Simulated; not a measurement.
Method: LDA/cc-pVTZ // B3LYP-D3(BJ)/def2-TZVP.

Input:
```yaml
crystal:
  periodic: [false, false, false]
  atoms:
    - { symbol: S, position_ang: [1.41332, -0.206073, -0.000005] }
    - { symbol: S, position_ang: [-0.269264, 0.632315, 0.0] }
    - { symbol: H, position_ang: [-1.144056, -0.426242, 0.000005] }
basis:
  gaussian: { orbitals: cc-pVTZ }
hamiltonian:
  xc: lda
total_charge: 1
```

Output:

```
Functional definition: SPW92
596 factors; their error is unknown
mean field evaluation 1: about -21601.1252 eV, gradient 2.9e1 eV
mean field evaluation 2: about -21600.6083 eV, gradient 3.2e1 eV
mean field evaluation 4: about -21603.2948 eV, gradient 5.1e0 eV
mean field evaluation 8: about -21603.3743 eV, gradient 1.8e-1 eV
mean field evaluation 16: about -21603.3457 eV, gradient 3.4e-5 eV
mean field -21603.34572685 eV, -793.9083121880 hartree, gradient 2.4e-5 eV, S^2 0.000000; 3 other end points of the search recorded, 0 dependent functions left out
reference -21603.34575153 eV, -793.9083130951 hartree; 16, 16 occupied and 66, 66 virtual orbitals, 596 factors
Total energy: -21603.34575153 eV, -793.9083130951 hartree
```
